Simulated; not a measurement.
All-electron atom: neutral hassium in [Rn] 5f14 6d6 7s2. Calculated with a radial shooting solver on a logarithmic mesh with Libxc functionals: scalar-relativistic Kohn-Sham, exchange-only LDA, spin-polarised, spherical densities, finite nucleus; open shells are filled with parallel spins first (spin-orbit coupling, left out, can overturn this in heavy ions); Fermi nuclear charge, rms radius 5.97 fm (estimated from 0.836 A^(1/3) + 0.57 fm).

Radial electron density D(r) = 4 pi r^2 rho(r):

| r (bohr) | D(r) (e/bohr) | spin D(r) |
|---|---|---|
| 0.001404 | 75.91 | 0.0000413 |
| 0.001648 | 87.74 | 0.0000439 |
| 0.001934 | 100.4 | 0.0000441 |
| 0.002251 | 112.9 | 0.0000408 |
| 0.002642 | 126.2 | 0.0000311 |
| 0.0031 | 138.9 | 0.0000116 |
| 0.003609 | 149.6 | -0.0000204 |
| 0.004236 | 158.8 | -0.0000748 |
| 0.004971 | 164.8 | -0.000159 |
| 0.005833 | 167.0 | -0.000283 |
| 0.006791 | 165.3 | -0.000447 |
| 0.007969 | 160.0 | -0.000675 |
| 0.009352 | 152.4 | -0.000954 |
| 0.01097 | 145.1 | -0.00125 |
| 0.01278 | 141.5 | -0.00145 |
| 0.01499 | 144.2 | -0.00137 |
| 0.01759 | 155.6 | -0.000605 |
| 0.02065 | 175.0 | 0.00156 |
| 0.02404 | 196.9 | 0.00591 |
| 0.02821 | 216.1 | 0.0143 |
| 0.0331 | 223.6 | 0.0281 |
| 0.03853 | 216.4 | 0.0473 |
| 0.04522 | 197.9 | 0.0728 |
| 0.05307 | 180.6 | 0.0994 |
| 0.06227 | 178.3 | 0.117 |
| 0.0725 | 193.4 | 0.115 |
| 0.08508 | 215.0 | 0.0846 |
| 0.09984 | 220.4 | 0.0311 |
| 0.1172 | 198.8 | -0.0151 |
| 0.1364 | 166.8 | -0.0130 |
| 0.1601 | 148.4 | 0.0567 |
| 0.1878 | 156.8 | 0.155 |
| 0.2187 | 169.9 | 0.191 |
| 0.2566 | 159.6 | 0.119 |
| 0.3011 | 121.8 | 0.0124 |
| 0.3534 | 83.30 | 0.0345 |
| 0.4114 | 67.09 | 0.221 |
| 0.4828 | 67.16 | 0.411 |
| 0.5665 | 66.47 | 0.350 |
| 0.6648 | 56.65 | 0.0646 |
| 0.774 | 43.41 | -0.0879 |
| 0.9083 | 31.49 | 0.211 |
| 1.066 | 22.96 | 0.978 |
| 1.251 | 16.53 | 1.85 |
| 1.456 | 11.68 | 2.40 |
| 1.709 | 7.877 | 2.48 |
| 2.005 | 5.311 | 2.12 |
| 2.334 | 3.664 | 1.57 |
| 2.74 | 2.404 | 0.979 |
| 3.215 | 1.457 | 0.515 |
| 3.773 | 0.7836 | 0.221 |
| 4.392 | 0.3796 | 0.0769 |
| 5.154 | 0.1503 | 0.0164 |
| 6.048 | 0.04940 | 0.000238 |
| 7.098 | 0.01325 | -0.00146 |
| 8.263 | 0.003101 | -0.000718 |
| 9.697 | 0.0005383 | -0.000200 |

D(r) has 5 maxima, at r = 0.00588, 0.0331, 0.0952, 0.226, 0.519 bohr, and minima at 0.0131, 0.0584, 0.164, 0.439 bohr, inside which lie 1.78, 10.54, 30.35, 63.01 electrons.

Cost: the run behind this took 4.2 s (wall time) on one thread (processor not recorded).
